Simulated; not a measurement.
One group Y is varied and pulled off as a radical: Y-Sn(N(CH3)2)3. Isolated molecules, 0 K electronic values unless said otherwise. Each species was relaxed from one start; no search for lower structures was made at this level. In the def2 sets, heavy atoms carry core potentials. Strings in code marks are SMILES.

Calculation: PBE-D3(BJ)/def2-SVP // PBE0-D3(BJ)/def2-SVP. All candidates: neutral, multiplicity 1.

The LUMO comes out as -1.44 eV and the adiabatic ionisation energy (no zero-point term) is 6.27 eV. The hole reorganisation energy (four-point) comes out as 0.740 eV.

Problem. Which member has these values?
A) `C[N](C)[Sn]([c]1ccccc1)([N](C)C)[N](C)C`
B) `C=CC[CH2][Sn]([N](C)C)([N](C)C)[N](C)C`
C) `C[N](C)[Sn]([N](C)C)([N](C)C)[C](F)(F)F`
D) `C[N](C)[Sn]([CH2]C(F)(F)F)([N](C)C)[N](C)C`

Solution. A, `C[N](C)[Sn]([c]1ccccc1)([N](C)C)[N](C)C`. The others give `C[N](C)[Sn]([N](C)C)([N](C)C)[C](F)(F)F`: -1.04 eV, 6.67 eV, 0.664 eV; `C[N](C)[Sn]([CH2]C(F)(F)F)([N](C)C)[N](C)C`: -0.79 eV, 6.71 eV, 0.631 eV; `C=CC[CH2][Sn]([N](C)C)([N](C)C)[N](C)C`: -0.89 eV, 6.48 eV, 0.551 eV
